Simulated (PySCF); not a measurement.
## Electron correlation in Fm (fermium, neutral)

[Rn] 5f12 7s2, one real determinant. Computed with PySCF 2.14 in cc-pVDZ-X2C (9s8p6d4f1g, 100 functions), with scalar relativity by spin-free X2C-1e. Frozen: [Xe] 4f14 5d10; 22 electrons correlated.

| level | correlation energy (mhartree) |
| --- | --- |
| CCSD | -769.45 |
| (T) | -25.25 |
| CCSD(T) | -794.70 |

Diagnostics: T1 = 0.018, D1 = 0.0723, largest double amplitude 0.068.

Question: Is a single reference adequate?

Answer: Yes, within this model without spin-orbit coupling: T1 lies below 0.03 and no double amplitude reaches 0.07.

The reference is one real determinant that mixes LS terms of this configuration.
